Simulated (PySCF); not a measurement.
H2S, charge +1, doublet, geometry from GFN2-xTB (a state made from the parent by changing its charge; the spin is typed, not shown lowest); M06/6-31G* (PySCF).

A correct input:

PySCF was given this input:
```python
from pyscf import gto, scf, dft

mol = gto.M(
    atom='''
S    -0.00036152   -0.00213359    0.10390253
H    -0.03847239    1.00861520   -0.81100328
H     0.04425671   -0.97447779   -0.85143727
''',
    basis='6-31g*',
    charge=1,
    spin=1,
    verbose=4,
)

mf = dft.UKS(mol)
mf.xc = 'm06'
mf.kernel()
mf.analyze()
```

It converges to -398.96323 Eh.

Edit:
```diff
     charge=1,
-    spin=1,
+    spin=3,
 )
```

Task: What happens when this is run?

Result: The spin was typed as 3, another state of the same parity. The run ends without an error, but with the wrong result: -398.65213 Eh against -398.96323 Eh for the correct input (195.2 kcal/mol). Signs: electrons (alpha, beta) 10, 7 in place of 9, 8; <S^2> 3.75 in place of 0.75.

Edit:
```diff
 ''',
-    basis='6-31g*',
+    basis='6-13g*',
     charge=1,
```

Task: What does the program do after this edit?

Result: The basis name is misspelt as 6-13g*. The program stops before any SCF cycle: `pyscf.lib.exceptions.BasisNotFoundError: 6-13g*`.

Edit:
```diff
 mf.xc = 'm06'
+mf.max_cycles = 200
+mf.conv_tol = 1e-2
 mf.kernel()
```

Task: Predict the outcome of the edited job.

Result: mf.max_cycles is no attribute (max_cycle is), and conv_tol is loose. The run ends without an error and gives nearly the same energy, 40.8 µEh from the correct input's -398.96323 Eh.
